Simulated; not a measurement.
**Molecular dynamics of ClH₈NSi₂**

The input (input.yaml):

```yaml
crystal:
  periodic: [false, false, false]
  atoms:
    - { symbol: Si, position_ang: [-0.94574, -0.128119, 0.323898] }
    - { symbol: Cl, position_ang: [0.547057, -2.072952, -1.308494] }
    - { symbol: H, position_ang: [-1.985948, -0.457846, -0.647562] }
    - { symbol: H, position_ang: [-1.204667, 1.186191, 0.955178] }
    - { symbol: "N", position_ang: [-0.540293, -1.203729, 1.555261] }
    - { symbol: H, position_ang: [0.380227, -0.411927, -0.83425] }
    - { symbol: Si, position_ang: [0.906686, 1.250139, -0.894563] }
    - { symbol: H, position_ang: [-0.194875, -2.120366, 1.343966] }
    - { symbol: H, position_ang: [-0.34549, -0.895138, 2.486567] }
    - { symbol: H, position_ang: [1.584921, 1.706808, 0.335645] }
    - { symbol: H, position_ang: [1.865203, 0.889624, -1.949439] }
    - { symbol: H, position_ang: [-0.06728, 2.257313, -1.36621] }
basis:
  gaussian: { orbitals: def2-SVP }
hamiltonian:
  xc: hf
md:
  timestep: 0.5
  n_steps: 200
  ensemble: nve
  temperature: 300.0
  initial_velocities: maxwell_boltzmann
  seed: 7318
```

Command:

```bash
$ dft run input.yaml --threads 2 --pin off --max-ram 3072MiB --backend cpu --events-out ev --progress --plain --runs-dir out
```

It starts at the highest image of a converged band. Of that band: A structure lower than the first end lies on the path between it and the top, so the climb from that side starts below the end, which may itself be a saddle point or a shallow side well. Neighbouring images differ by up to 2.5 eV, so the band resolves the path poorly. A vibrational analysis at the climbing image gives one clearly imaginary mode, 1310i cm⁻¹: a first-order saddle point.

Output, in part (one step line in 3, the closing report, with atoms numbered from 0):

```
md step     0: t =     0.00 fs  T =   300.0 K  F+E_penalty+E_count = -29824.79997046 eV  E_kin = 0.387780 eV  conserved = -29824.41219047 eV  (38 SCF iters)
md step     3: t =     1.50 fs  T =   257.5 K  F+E_penalty+E_count = -29824.74433871 eV  E_kin = 0.332784 eV  conserved = -29824.41155426 eV  (35 SCF iters)
md step     6: t =     3.00 fs  T =   181.2 K  F+E_penalty+E_count = -29824.64523844 eV  E_kin = 0.234274 eV  conserved = -29824.41096467 eV  (27 SCF iters)
md step     9: t =     4.50 fs  T =   135.9 K  F+E_penalty+E_count = -29824.58634848 eV  E_kin = 0.175630 eV  conserved = -29824.41071886 eV  (27 SCF iters)
md step    12: t =     6.00 fs  T =   150.0 K  F+E_penalty+E_count = -29824.60466980 eV  E_kin = 0.193896 eV  conserved = -29824.41077335 eV  (27 SCF iters)
md step    15: t =     7.50 fs  T =   214.6 K  F+E_penalty+E_count = -29824.68869979 eV  E_kin = 0.277453 eV  conserved = -29824.41124654 eV  (32 SCF iters)
md step    18: t =     9.00 fs  T =   292.4 K  F+E_penalty+E_count = -29824.78880214 eV  E_kin = 0.377901 eV  conserved = -29824.41090073 eV  (33 SCF iters)
md step    21: t =    10.50 fs  T =   416.9 K  F+E_penalty+E_count = -29824.94953486 eV  E_kin = 0.538862 eV  conserved = -29824.41067335 eV  (33 SCF iters)
md step    24: t =    12.00 fs  T =   586.0 K  F+E_penalty+E_count = -29825.17274147 eV  E_kin = 0.757494 eV  conserved = -29824.41524705 eV  (36 SCF iters)
md step    27: t =    13.50 fs  T =   449.7 K  F+E_penalty+E_count = -29824.99733790 eV  E_kin = 0.581310 eV  conserved = -29824.41602771 eV  (32 SCF iters)
md step    30: t =    15.00 fs  T =   300.6 K  F+E_penalty+E_count = -29824.79486883 eV  E_kin = 0.388613 eV  conserved = -29824.40625596 eV  (32 SCF iters)
md step    33: t =    16.50 fs  T =   695.7 K  F+E_penalty+E_count = -29825.31867028 eV  E_kin = 0.899248 eV  conserved = -29824.41942269 eV  (32 SCF iters)
md step    36: t =    18.00 fs  T =   672.6 K  F+E_penalty+E_count = -29825.28263746 eV  E_kin = 0.869361 eV  conserved = -29824.41327629 eV  (32 SCF iters)
md step    39: t =    19.50 fs  T =   507.6 K  F+E_penalty+E_count = -29825.06677085 eV  E_kin = 0.656154 eV  conserved = -29824.41061715 eV  (33 SCF iters)
md step    42: t =    21.00 fs  T =   502.5 K  F+E_penalty+E_count = -29825.05969414 eV  E_kin = 0.649542 eV  conserved = -29824.41015170 eV  (34 SCF iters)
md step    45: t =    22.50 fs  T =   711.7 K  F+E_penalty+E_count = -29825.33133631 eV  E_kin = 0.919914 eV  conserved = -29824.41142252 eV  (32 SCF iters)
md step    48: t =    24.00 fs  T =   953.6 K  F+E_penalty+E_count = -29825.65191643 eV  E_kin = 1.232640 eV  conserved = -29824.41927691 eV  (32 SCF iters)
md step    51: t =    25.50 fs  T =   701.8 K  F+E_penalty+E_count = -29825.31756914 eV  E_kin = 0.907118 eV  conserved = -29824.41045083 eV  (32 SCF iters)
md step    54: t =    27.00 fs  T =   852.7 K  F+E_penalty+E_count = -29825.51535121 eV  E_kin = 1.102207 eV  conserved = -29824.41314421 eV  (32 SCF iters)
md step    57: t =    28.50 fs  T =  1228.6 K  F+E_penalty+E_count = -29826.00814744 eV  E_kin = 1.588037 eV  conserved = -29824.42011009 eV  (31 SCF iters)
md step    60: t =    30.00 fs  T =   990.4 K  F+E_penalty+E_count = -29825.69196679 eV  E_kin = 1.280133 eV  conserved = -29824.41183380 eV  (32 SCF iters)
md step    63: t =    31.50 fs  T =   754.8 K  F+E_penalty+E_count = -29825.38551040 eV  E_kin = 0.975656 eV  conserved = -29824.40985476 eV  (33 SCF iters)
md step    66: t =    33.00 fs  T =   778.3 K  F+E_penalty+E_count = -29825.41590199 eV  E_kin = 1.006029 eV  conserved = -29824.40987297 eV  (33 SCF iters)
md step    69: t =    34.50 fs  T =  1059.0 K  F+E_penalty+E_count = -29825.78074383 eV  E_kin = 1.368831 eV  conserved = -29824.41191312 eV  (34 SCF iters)
md step    72: t =    36.00 fs  T =  1332.0 K  F+E_penalty+E_count = -29826.14210224 eV  E_kin = 1.721807 eV  conserved = -29824.42029487 eV  (32 SCF iters)
md step    75: t =    37.50 fs  T =  1067.0 K  F+E_penalty+E_count = -29825.78802103 eV  E_kin = 1.379185 eV  conserved = -29824.40883589 eV  (31 SCF iters)
md step    78: t =    39.00 fs  T =  1210.4 K  F+E_penalty+E_count = -29825.97932509 eV  E_kin = 1.564511 eV  conserved = -29824.41481364 eV  (30 SCF iters)
md step    81: t =    40.50 fs  T =  1442.0 K  F+E_penalty+E_count = -29826.28259894 eV  E_kin = 1.863916 eV  conserved = -29824.41868321 eV  (32 SCF iters)
md step    84: t =    42.00 fs  T =  1159.7 K  F+E_penalty+E_count = -29825.91071508 eV  E_kin = 1.499013 eV  conserved = -29824.41170248 eV  (33 SCF iters)
md step    87: t =    43.50 fs  T =   940.6 K  F+E_penalty+E_count = -29825.62499442 eV  E_kin = 1.215769 eV  conserved = -29824.40922495 eV  (33 SCF iters)
md step    90: t =    45.00 fs  T =  1066.6 K  F+E_penalty+E_count = -29825.78881029 eV  E_kin = 1.378737 eV  conserved = -29824.41007338 eV  (32 SCF iters)
md step    93: t =    46.50 fs  T =  1425.7 K  F+E_penalty+E_count = -29826.25913407 eV  E_kin = 1.842875 eV  conserved = -29824.41625907 eV  (31 SCF iters)
md step    96: t =    48.00 fs  T =  1433.0 K  F+E_penalty+E_count = -29826.27147214 eV  E_kin = 1.852338 eV  conserved = -29824.41913397 eV  (31 SCF iters)
md step    99: t =    49.50 fs  T =  1217.5 K  F+E_penalty+E_count = -29825.97858883 eV  E_kin = 1.573758 eV  conserved = -29824.40483106 eV  (31 SCF iters)
md step   102: t =    51.00 fs  T =  1573.6 K  F+E_penalty+E_count = -29826.45580148 eV  E_kin = 2.033982 eV  conserved = -29824.42181937 eV  (32 SCF iters)
md step   105: t =    52.50 fs  T =  1379.0 K  F+E_penalty+E_count = -29826.19606795 eV  E_kin = 1.782486 eV  conserved = -29824.41358238 eV  (31 SCF iters)
md step   108: t =    54.00 fs  T =  1033.7 K  F+E_penalty+E_count = -29825.74557696 eV  E_kin = 1.336167 eV  conserved = -29824.40941037 eV  (32 SCF iters)
md step   111: t =    55.50 fs  T =  1000.4 K  F+E_penalty+E_count = -29825.70242850 eV  E_kin = 1.293093 eV  conserved = -29824.40933591 eV  (32 SCF iters)
md step   114: t =    57.00 fs  T =  1292.2 K  F+E_penalty+E_count = -29826.08306095 eV  E_kin = 1.670313 eV  conserved = -29824.41274820 eV  (31 SCF iters)
md step   117: t =    58.50 fs  T =  1515.2 K  F+E_penalty+E_count = -29826.37980212 eV  E_kin = 1.958485 eV  conserved = -29824.42131668 eV  (31 SCF iters)
md step   120: t =    60.00 fs  T =  1142.2 K  F+E_penalty+E_count = -29825.88381741 eV  E_kin = 1.476407 eV  conserved = -29824.40741040 eV  (31 SCF iters)
md step   123: t =    61.50 fs  T =  1261.4 K  F+E_penalty+E_count = -29826.04616311 eV  E_kin = 1.630441 eV  conserved = -29824.41572203 eV  (31 SCF iters)
md step   126: t =    63.00 fs  T =  1429.5 K  F+E_penalty+E_count = -29826.26572535 eV  E_kin = 1.847791 eV  conserved = -29824.41793421 eV  (31 SCF iters)
md step   129: t =    64.50 fs  T =  1137.2 K  F+E_penalty+E_count = -29825.88070828 eV  E_kin = 1.469917 eV  conserved = -29824.41079165 eV  (30 SCF iters)
md step   132: t =    66.00 fs  T =   987.5 K  F+E_penalty+E_count = -29825.68554173 eV  E_kin = 1.276454 eV  conserved = -29824.40908745 eV  (31 SCF iters)
md step   135: t =    67.50 fs  T =  1188.8 K  F+E_penalty+E_count = -29825.94726312 eV  E_kin = 1.536586 eV  conserved = -29824.41067707 eV  (33 SCF iters)
md step   138: t =    69.00 fs  T =  1547.7 K  F+E_penalty+E_count = -29826.41793295 eV  E_kin = 2.000571 eV  conserved = -29824.41736243 eV  (31 SCF iters)
md step   141: t =    70.50 fs  T =  1452.6 K  F+E_penalty+E_count = -29826.29618265 eV  E_kin = 1.877607 eV  conserved = -29824.41857544 eV  (31 SCF iters)
md step   144: t =    72.00 fs  T =  1188.7 K  F+E_penalty+E_count = -29825.94186115 eV  E_kin = 1.536453 eV  conserved = -29824.40540782 eV  (31 SCF iters)
md step   147: t =    73.50 fs  T =  1509.3 K  F+E_penalty+E_count = -29826.37188121 eV  E_kin = 1.950950 eV  conserved = -29824.42093094 eV  (31 SCF iters)
md step   150: t =    75.00 fs  T =  1334.3 K  F+E_penalty+E_count = -29826.13755250 eV  E_kin = 1.724726 eV  conserved = -29824.41282693 eV  (32 SCF iters)
md step   153: t =    76.50 fs  T =  1083.1 K  F+E_penalty+E_count = -29825.80958980 eV  E_kin = 1.400076 eV  conserved = -29824.40951356 eV  (33 SCF iters)
md step   156: t =    78.00 fs  T =  1132.9 K  F+E_penalty+E_count = -29825.87428086 eV  E_kin = 1.464339 eV  conserved = -29824.40994145 eV  (35 SCF iters)
md step   159: t =    79.50 fs  T =  1435.8 K  F+E_penalty+E_count = -29826.26984766 eV  E_kin = 1.855851 eV  conserved = -29824.41399703 eV  (32 SCF iters)
md step   162: t =    81.00 fs  T =  1552.2 K  F+E_penalty+E_count = -29826.42771141 eV  E_kin = 2.006374 eV  conserved = -29824.42133780 eV  (30 SCF iters)
md step   165: t =    82.50 fs  T =  1120.8 K  F+E_penalty+E_count = -29825.85367479 eV  E_kin = 1.448745 eV  conserved = -29824.40493005 eV  (30 SCF iters)
md step   168: t =    84.00 fs  T =  1334.6 K  F+E_penalty+E_count = -29826.14256901 eV  E_kin = 1.725098 eV  conserved = -29824.41747118 eV  (30 SCF iters)
md step   171: t =    85.50 fs  T =  1484.5 K  F+E_penalty+E_count = -29826.33624186 eV  E_kin = 1.918879 eV  conserved = -29824.41736286 eV  (31 SCF iters)
md step   174: t =    87.00 fs  T =  1196.2 K  F+E_penalty+E_count = -29825.95707186 eV  E_kin = 1.546183 eV  conserved = -29824.41088878 eV  (33 SCF iters)
md step   177: t =    88.50 fs  T =  1043.1 K  F+E_penalty+E_count = -29825.75802286 eV  E_kin = 1.348367 eV  conserved = -29824.40965584 eV  (34 SCF iters)
md step   180: t =    90.00 fs  T =  1193.0 K  F+E_penalty+E_count = -29825.95275265 eV  E_kin = 1.542010 eV  conserved = -29824.41074312 eV  (33 SCF iters)
md step   183: t =    91.50 fs  T =  1488.4 K  F+E_penalty+E_count = -29826.34155466 eV  E_kin = 1.923935 eV  conserved = -29824.41761993 eV  (31 SCF iters)
md step   186: t =    93.00 fs  T =  1334.1 K  F+E_penalty+E_count = -29826.14120930 eV  E_kin = 1.724400 eV  conserved = -29824.41680972 eV  (31 SCF iters)
md step   189: t =    94.50 fs  T =  1147.2 K  F+E_penalty+E_count = -29825.88927925 eV  E_kin = 1.482924 eV  conserved = -29824.40635551 eV  (29 SCF iters)
md step   192: t =    96.00 fs  T =  1519.3 K  F+E_penalty+E_count = -29826.38446807 eV  E_kin = 1.963823 eV  conserved = -29824.42064544 eV  (31 SCF iters)
md step   195: t =    97.50 fs  T =  1372.4 K  F+E_penalty+E_count = -29826.18706364 eV  E_kin = 1.773940 eV  conserved = -29824.41312365 eV  (32 SCF iters)
md step   198: t =    99.00 fs  T =  1126.6 K  F+E_penalty+E_count = -29825.86614371 eV  E_kin = 1.456233 eV  conserved = -29824.40991028 eV  (34 SCF iters)
md step   200: t =   100.00 fs  T =  1104.9 K  F+E_penalty+E_count = -29825.83809222 eV  E_kin = 1.428251 eV  conserved = -29824.40984086 eV  (35 SCF iters)
Total energy: -29825.83809222 eV, -1096.0793332099 hartree
Atom 0 at    -1.181602     0.479253     0.620846 Å, force     0.803915     0.022894    -0.505727 eV/Å
Atom 1 at     0.865189    -3.035267    -1.813673 Å, force    -0.902486    -3.420286     3.046431 eV/Å
Atom 2 at    -2.329307     0.019473    -0.249606 Å, force     0.388853     0.364579     0.034512 eV/Å
Atom 3 at    -1.764290     1.266785     1.727309 Å, force    -0.125329     0.330354    -0.146613 eV/Å
Atom 4 at    -0.412541    -0.843535     1.447856 Å, force     0.782027    -1.436187    -0.278265 eV/Å
Atom 5 at     0.573430    -4.148147    -0.843710 Å, force     0.900020     3.428736    -3.022322 eV/Å
Atom 6 at     0.708609     1.749731    -0.548295 Å, force    -1.112188    -0.846595     1.636958 eV/Å
Atom 7 at     0.275424    -1.470375     1.013132 Å, force    -0.670123     1.033378     0.138559 eV/Å
Atom 8 at    -0.977001    -1.438279     2.037553 Å, force    -0.037096     0.446127    -0.017693 eV/Å
Atom 9 at     1.858938     1.413198     0.323494 Å, force     0.137364    -0.036833    -0.069431 eV/Å
Atom 10 at     0.989133     1.299867    -1.900451 Å, force    -0.004558    -0.076116    -0.590401 eV/Å
Atom 11 at     0.532705     3.207909    -0.446217 Å, force    -0.160399     0.189950    -0.226008 eV/Å
Dipole moment:    -0.073869    -0.513655     0.075192 e Å
```

The run went to its last step. The conserved energy stayed within 0.85 meV per atom of its start (net change 0.2 meV per atom), so the integration is sound. The system heated up, since it started high on the potential surface and ran downhill. A run of 0.1 ps of so small a system gives no equilibrium averages. The orbitals stay closed-shell, which can raise the energy where a bond breaks towards radicals; this wasn't checked here.

The step under study would form Si1–Si7, Cl2–H6 and break Si1–Cl2, H6–Si7. These pairs go: Si1–Si7 2.61 → 2.56 Å, Cl2–H6 1.74 → 1.50 Å, Si1–Cl2 2.95 → 4.74 Å, H6–Si7 1.74 → 5.91 Å. In the last frame they stand as after the step (other bonds may differ from the relaxed reactants and products). It ends as ClH + H7NSi2. Pairs count as bonded within 1.25 times the sum of covalent radii (0.12 Å more for H–H).

Last frame:

```xyz
12
Properties=species:S:1:pos:R:3
Si -1.182 0.479 0.621
Cl 0.865 -3.035 -1.814
H -2.329 0.019 -0.250
H -1.764 1.267 1.727
N -0.412 -0.844 1.448
H 0.573 -4.148 -0.844
Si 0.709 1.750 -0.548
H 0.275 -1.470 1.013
H -0.977 -1.438 2.038
H 1.859 1.413 0.324
H 0.989 1.300 -1.901
H 0.533 3.208 -0.446
```

The run took 3.4 min on 2 threads of Arm Neoverse V2, on a shared host, peak memory 0.22 GiB.
